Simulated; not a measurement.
Reaction (ligand exchange at a B–C bond): `CSC(=N)BO` + `[SiH3]N[SiH3]` → `OBN([SiH3])[SiH3]` + `CSC=N`

Computed with an electronic-structure code on PBE0-D4/def2-TZVP structures; ΔE is electronic, products minus reactants. CCSD(T)/CBS adds triple-zeta CCSD(T) − MP2 to the extrapolated MP2 energy (def2 sets, frozen cores). This one scheme is used for every species. DFT in def2-TZVPP. One conformer a species, not always the lowest.

Q: Is it downhill or uphill in electronic energy at CCSD(T)/CBS, and by how much? (An estimate is asked.)

A: the program gave: Downhill: ΔE = -99.7 kJ/mol.

Q: What do these levels give: ωB97M-V, MP2/def2-TZVPP, CCSD/def2-TZVPP, CCSD(T)/def2-TZVPP, SCS-MP2/def2-QZVPP, MP2/CBS(def2)? (An estimate is asked.)

A: The calculation gave: ωB97M-V -101.6, MP2/def2-TZVPP -103.2, CCSD/def2-TZVPP -102.9, CCSD(T)/def2-TZVPP -100.5, SCS-MP2/def2-QZVPP -102.3, MP2/CBS(def2) -102.4 kJ/mol.

Largest T1 diagnostic among the species: 0.015.

In def2-TZVPP, CCSD(T) changes the Hartree–Fock value by +10.7 kJ/mol (the triples alone add +2.4 kJ/mol) and MP2 changes it by +8.0 kJ/mol. From PBE to PBE0 (25 % exact exchange), in def2-TZVPP and without D4, ΔE moves by −6.0 kJ/mol.

Wall times of runs on species here (9 to 13 atoms): PBE0-D4/def2-TZVPP single point (4 runs), 2.5 to 4.3 s each; PBE0-D4/def2-TZVP vibrational analysis (3 runs), 1.7 to 3.8 min each. They ran on 2 to 4 threads of various Arm Neoverse and Intel Xeon processors (where recorded). Some hosts were shared with other jobs. The program was a development build.
